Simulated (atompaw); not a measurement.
## Plane-wave convergence, PAW (atompaw) potential for Tm

```json
{"Element": "thulium", "Generator": "atompaw 4.2.0.5", "Type": "PAW", "Functional": "LDA (PW92)", "Relativity": "scalar-relativistic", "Frozen core": "[Kr] 4d10", "Valence charge": "23", "Reference configuration": "4f13 5s2 5p6 5d0 6s1 6p0 (charge +1)", "Partial waves": "5s (bound); 6s (bound); 5p (bound); 6p (bound, empty); 5d (bound, empty); 5d channel at 4.05 Ry; 4f (bound); 4f channel at 4.05 Ry", "Local potential": "vpsmatchnc scheme with l = 4 at -0.5 Ry, radius 2.20 bohr", "Core correction": "smooth core density matched at 1.80 bohr", "Augmentation charge": "besselshape compensation charge, radius 2.30 bohr; PAW radius 3.00 bohr; waves and projectors: bloechl"}
```

The pseudo-atom Hamiltonian at the reference potential is diagonalised in spherical Bessel functions j_l(qr) that vanish at 20 bohr, with q² up to the cutoff. All-electron valence levels (Ry): 5s -4.4368, 6s -0.6940, 5p -2.4882, 6p -0.4149, 5d -0.5031, 4f -0.7394.

Problem. How do the lowest levels (Ry) of each channel move with the cutoff, and are there ghosts?

Solution.

```
cutoff (Ry)     s #1     s #2     p #1     p #2     p #3     d #1     d #2     f #1     f #2  Σ f·Δε (mRy)
          8  -0.9083  -0.5932  -0.6447  -0.2118  -0.0712  -0.3235  -0.1029  -0.0700   0.0226       26920.7
         12  -2.1774  -0.6774  -1.1975  -0.3480  -0.1166  -0.3683  -0.1149  -0.0700   0.0226       20981.5
         21  -3.7814  -0.6901  -2.1182  -0.4028  -0.1292  -0.4577  -0.1336  -0.5598  -0.0700        5870.4
         30  -4.2522  -0.6928  -2.4042  -0.4123  -0.1316  -0.4894  -0.1390  -0.7223  -0.0700        1097.1
         45  -4.4213  -0.6939  -2.4809  -0.4147  -0.1322  -0.5019  -0.1410  -0.7381  -0.0700          91.4
         55  -4.4341  -0.6939  -2.4863  -0.4148  -0.1322  -0.5028  -0.1411  -0.7391  -0.0700          21.0
         80  -4.4367  -0.6940  -2.4882  -0.4149  -0.1322  -0.5030  -0.1412  -0.7394  -0.0700           0.5
        100  -4.4368  -0.6940  -2.4882  -0.4149  -0.1322  -0.5031  -0.1412  -0.7394  -0.0700           0.0
        400  -4.4368  -0.6940  -2.4882  -0.4149  -0.1322  -0.5031  -0.1412  -0.7394  -0.0700           0.0
```

Result: no extra level below or beside the all-electron valence levels (s, p, d, f tested); 10 mRy is reached at 70 Ry and 1 mRy at 80 Ry.

The atompaw run behind this took 23 s of wall time on one thread (processor not recorded).
